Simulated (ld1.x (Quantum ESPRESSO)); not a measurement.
**PBE PAW dataset for plutonium (Pu), scalar-relativistic all-electron reference.**

| Quantity | Value |
| --- | --- |
| Element | plutonium (Pu) |
| Generator | ld1.x (Quantum ESPRESSO) 7.5 |
| Type | PAW |
| Functional | PBE |
| Relativity | scalar-relativistic |
| Frozen core | [Xe] 4f14 5d10 |
| Valence charge | 16 |
| Reference configuration | 5f6 6s2 6p6 6d0 7s2 7p0 |
| Partial waves | 6s (bound): rcut 2.20, rcutus 2.50 bohr; 7s (bound): rcut 2.20, rcutus 2.50 bohr; 6p (bound): rcut 2.50, rcutus 3.20 bohr; 7p (bound, empty): rcut 2.50, rcutus 3.20 bohr; 6d (bound, empty): rcut 2.45, rcutus 2.95 bohr; 6d channel at 0.9 Ry: rcut 2.45, rcutus 2.95 bohr; 5f (bound): rcut 1.00, rcutus 1.20 bohr; 5f channel at 0.2 Ry: rcut 1.00, rcutus 1.20 bohr |
| Local potential | all-electron potential smoothed inside 2.00 bohr (lloc = -1) |
| Core correction | Bessel-smoothed model core, default radius (core density twice the valence density) |
| Augmentation charge | BG, radius 0.75 bohr |

All-electron outer shells of the reference configuration (PBE, scalar-relativistic, ld1.x):

```json
{"shell": "5p", "level (eV)": "-223.00", "outermost node (bohr)": "0.39", "outermost maximum (bohr)": "0.67"}
{"shell": "5d", "level (eV)": "-105.97", "outermost node (bohr)": "0.41", "outermost maximum (bohr)": "0.76"}
{"shell": "6s", "level (eV)": "-49.01", "outermost node (bohr)": "0.75", "outermost maximum (bohr)": "1.29"}
{"shell": "6p", "level (eV)": "-22.38", "outermost node (bohr)": "0.85", "outermost maximum (bohr)": "1.56"}
{"shell": "7s", "level (eV)": "-3.85", "outermost node (bohr)": "1.69", "outermost maximum (bohr)": "3.47"}
{"shell": "5f", "level (eV)": "-1.97", "outermost node (bohr)": "0.42", "outermost maximum (bohr)": "0.99"}
{"shell": "6d", "level (eV)": "-1.32", "outermost node (bohr)": "1.03", "outermost maximum (bohr)": "2.48"}
{"shell": "7p", "level (eV)": "-0.96", "outermost node (bohr)": "2.19", "outermost maximum (bohr)": "5.18"}
```

**Question.** Is the overlap operator S = 1 + Σ q|β⟩⟨β| positive definite (Bessel basis up to 400 Ry)?

**Answer.** No: its lowest eigenvalue is -0.308, in the p channel, so the generalised eigenproblem breaks down once the basis is large enough.

Test run stopped at test 1 of 7 (negative rho).

The ghost test of this file was not conclusive. Its overlap operator is not positive definite in a basis up to 400 Ry (lowest eigenvalue p -0.31), so the file is unfit for use: the generalised eigenproblem breaks down once the basis is large enough, and its test numbers describe a broken file.

The run behind this needed 7.1 s (wall time) on one thread (processor not recorded).
